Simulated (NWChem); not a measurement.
System meant: CH$_{8}$AsB; SMILES of its parts CB.[AsH3]

Input file for NWChem:

```
start job
memory heap 200 mb stack 900 mb global 1100 mb
geometry units angstroms noautoz
  B      0.704380    -1.161710    -0.000574
  H      1.384485    -1.086523    -1.017599
  H      1.384123    -1.085055     1.016591
  C     -0.485017    -2.244203     0.000029
  H     -0.024074    -3.246856     0.001070
  H     -1.133248    -2.203061    -0.891215
  H     -1.133818    -2.201499     0.890786
  As    -0.098063     0.769852    -0.002050
  H     -0.978002     1.227297     1.140907
  H     -0.980049     1.224773    -1.144438
  H      0.884400     1.915631    -0.004222
end
basis spherical
  B library def2-svp
  H library def2-svp
  C library def2-svp
  As library def2-svp
end
dft
  xc pbe0
  iterations 4
  mulliken
end
task dft energy
```

End of the output:

```
    Atom       Charge   Shell Charges
 -----------   ------   -------------------------------------------------------
    1 B    5     5.43   1.96  0.52  0.28  1.54  0.97  0.15
    2 H    1     1.03   0.63  0.36  0.03
    3 H    1     1.03   0.63  0.36  0.03
    4 C    6     6.16   1.96  0.57  0.32  1.87  1.37  0.06
    5 H    1     0.95   0.63  0.26  0.07
    6 H    1     0.97   0.63  0.27  0.07
    7 H    1     0.97   0.63  0.27  0.07
    8 As  33    32.40   2.00  2.00  1.94  0.89  0.39  5.99  5.80  1.66  1.51  7.82  2.03  0.37
    9 H    1     1.02   0.61  0.37  0.04
   10 H    1     1.02   0.61  0.37  0.04
   11 H    1     1.01   0.61  0.37  0.04

 center of mass
 --------------
 x =   0.00910528 y =   0.19762053 z =   0.00000000

 moments of inertia (a.u.)
 ------------------
         550.152275193294           0.000003668442           0.000000000000
           0.000003668442          86.252971614369           0.000000000000
           0.000000000000           0.000000000000         591.287121666296

     Multipole analysis of the density
     ---------------------------------

     L   x y z        total         alpha         beta         nuclear
     -   - - -        -----         -----         ----         -------
     0   0 0 0     -0.000000    -26.000000    -26.000000     52.000000

     1   1 0 0     -0.611166     -0.305583     -0.305583      0.000000
     1   0 1 0      1.296461      0.648230      0.648230     -0.000000
     1   0 0 1      0.000000      0.000000      0.000000      0.000000

     2   2 0 0    -27.127695    -36.960315    -36.960315     46.792936
     2   1 1 0      1.167895     -1.351222     -1.351222      3.870340
     2   1 0 1     -0.000000     -0.000000     -0.000000      0.000000
     2   0 2 0    -26.606229   -166.503215   -166.503215    306.400201
     2   0 1 1     -0.000000     -0.000000     -0.000000      0.000000
     2   0 0 2    -25.805778    -24.094843    -24.094843     22.383908

 ------------------------------------------------------------------------
 dft energy failed                                                                                  0
 ------------------------------------------------------------------------
 ------------------------------------------------------------------------
  current input line :
    27: task dft energy
 ------------------------------------------------------------------------
 ------------------------------------------------------------------------
 This type of error is most commonly associated with calculations not reaching convergence criteria
 ------------------------------------------------------------------------
 For more information see the NWChem manual at https://nwchemgit.github.io

0:dft energy failed:Received an Error in Communication
```

### Question
Find the fault in this run and fix the input.

### Answer
The run did not converge; its last values are not results. Cause: the SCF was allowed too few iterations. This input runs:
```
start job
memory heap 200 mb stack 900 mb global 1100 mb
geometry units angstroms noautoz
  B      0.704380    -1.161710    -0.000574
  H      1.384485    -1.086523    -1.017599
  H      1.384123    -1.085055     1.016591
  C     -0.485017    -2.244203     0.000029
  H     -0.024074    -3.246856     0.001070
  H     -1.133248    -2.203061    -0.891215
  H     -1.133818    -2.201499     0.890786
  As    -0.098063     0.769852    -0.002050
  H     -0.978002     1.227297     1.140907
  H     -0.980049     1.224773    -1.144438
  H      0.884400     1.915631    -0.004222
end
basis spherical
  B library def2-svp
  H library def2-svp
  C library def2-svp
  As library def2-svp
end
dft
  xc pbe0
  iterations 150
  mulliken
end
task dft energy
```
It converges to -2302.92439 Ha (PBE0/def2-SVP).
